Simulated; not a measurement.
Species: the osmium ion Os+. Configuration: [Xe] 4f14 5d6 6s1 (the NIST ground configuration). Method: Dirac Kohn-Sham, PW91, spin-unpolarised, spherical densities, point nucleus; open shells fill j = l - 1/2 first; computed with a radial shooting solver on a logarithmic mesh with Libxc functionals.

X-ray form factor f0, the Fourier transform of the density (f0(0) = 75):

| sin(theta)/lambda (1/angstrom) | f0 (electrons) |
|---|---|
| 0.05 | 74.055 |
| 0.1 | 71.531 |
| 0.15 | 68.093 |
| 0.2 | 64.332 |
| 0.25 | 60.590 |
| 0.3 | 57.017 |
| 0.4 | 50.555 |
| 0.5 | 45.017 |
| 0.6 | 40.285 |
| 0.8 | 32.629 |
| 1 | 26.747 |
| 1.25 | 21.463 |
| 1.5 | 18.051 |
| 2 | 14.239 |

The run behind this needed 0.18 s of wall time on one thread (processor not recorded).
